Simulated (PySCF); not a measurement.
Si(CCH)2(F)(H) (C₄H₃FSi), SMILES C#C[SiH](F)C#C. Heavy atoms are numbered as in [SiH:1]([F:2])([C:3]#[CH:4])[C:5]#[CH:6]. Hydrogens are named by the atom that carries them.

Geometry: ωB97X-D3(BJ)/def2-SVP. The structure was generated by enumeration, and PubChem lists no compound with its InChIKey, so it may never have been made.

The numbers are results of PBE/def2-TZVP in PySCF, not measurements.

ESP charges are fitted to the potential on shells at 1.4 to 2.0 van der Waals radii. Atomic charges (e), one atom of each kind:

| atom | meta-Löwdin | ESP fit |
|---|---|---|
| Si1 (SiH) | 1.05 | 0.55 |
| F2 | -0.47 | -0.23 |
| C3 | (withheld) | -0.11 |
| C4 (CH) | (withheld) | -0.32 |
| H on Si1 | -0.09 | -0.07 |
| H on C4 | (withheld) | 0.30 |

Task: Complete the blanks. (Estimate from the structure and the level; the computed values follow.)

Result: 
- C3, meta-Löwdin: -0.30
- C4 (CH), meta-Löwdin: -0.12
- H on C4, meta-Löwdin: 0.18

Computed Mayer and Wiberg (Löwdin basis) orders of the bonds:
| bond | Mayer | Wiberg |
|---|---|---|
| Si1–F2 | 1.17 | 1.70 |
| Si1–C3 | 1.05 | 1.14 |
| C3–C4 | 2.63 | 2.99 |
| Si1–C5 | 1.05 | 1.14 |
| C5–C6 | 2.63 | 2.99 |
